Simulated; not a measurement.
Kinetic energies: the exact non-interacting value of the Kohn-Sham orbitals and orbital-free approximations, as 100 (|E| - |E exact|)/|E exact|, negative where the magnitude is too small. Species: Hs+ [Rn] 5f14 6d5 7s2; Ir4+ [Xe] 4f14 5d5; Ca+ [Ar] 4s1. Method: non-relativistic Kohn-Sham, exchange-only B88, spin-polarised, spherical densities, point nucleus; computed with a radial shooting solver on a logarithmic mesh with Libxc functionals. Every spin shell is full or empty, so the densities are truly spherical. Functionals are evaluated on that one density, not self-consistently.

functional	Hs+	Ir4+	Ca+
exact (hartree)	37553.9	16803.1	676.558
Thomas-Fermi	-4.18	-4.70	-6.95
TF + vW	+27.81	+31.19	+49.73
TF + vW/9	-0.62	-0.71	-0.65
TF + vW/5	+2.22	+2.48	+4.39
APBEK	+0.06	+0.03	+0.20
Perdew 92	-0.62	-0.70	-0.64
Thakkar	-0.85	-0.79	-0.21
Pearson	-0.75	-0.87	-1.41
LKT	+14.23	+16.14	+27.94
PG1	+11.06	+12.58	+22.44
DePristo-Kress	-0.20	-0.22	+0.02
Ernzerhof	-0.44	-0.49	-0.12

Time and hardware: 3 timed runs behind this took 0.2 to 0.5 s of wall time each, on one thread of Arm Neoverse N1. The hosts were shared with other jobs, which can slow a run.
